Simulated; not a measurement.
Results of a calculation; reference values are marked as such.
Species: Li III. Configuration: 1s0.75 2p0.25 (fractional occupations, a model configuration).

Code: a radial shooting solver on a logarithmic mesh with Libxc functionals. Model: scalar-relativistic Kohn-Sham, BP86, spin-polarised, spherical densities, finite nucleus; open shells are filled with parallel spins first; Fermi nuclear charge, rms radius 2.444 fm.

Energy parts (eV):
total: -100.258
kinetic: 100.285
electron-nucleus: -199.655
Hartree: 18.218
exchange-correlation: -19.105

Orbitals (lengths in bohr, moments of r in powers of bohr; r(max) is where P^2 peaks):
| orbital | occ. | eigenvalue (eV) | <r> | r(max) | <1/r> | <r^4> |
|---|---|---|---|---|---|---|
| 1s up | 0.75 | -109.5091 | 0.4953 | 0.3274 | 3.040 | 0.2753 |
| 2p up | 0.25 | -20.3580 | 1.909 | 1.527 | 0.6618 | 36.75 |

The highest occupied level is 2p up at -20.358 eV. Summed over all electrons, <r^2> = 1.347 bohr^2, which gives a Langevin (diamagnetic) susceptibility term of -1.07 x 10^-6 cm^3/mol. Spin moment in Bohr magnetons: 1.

The run behind this took 0.07 s of wall time on one thread (processor not recorded).
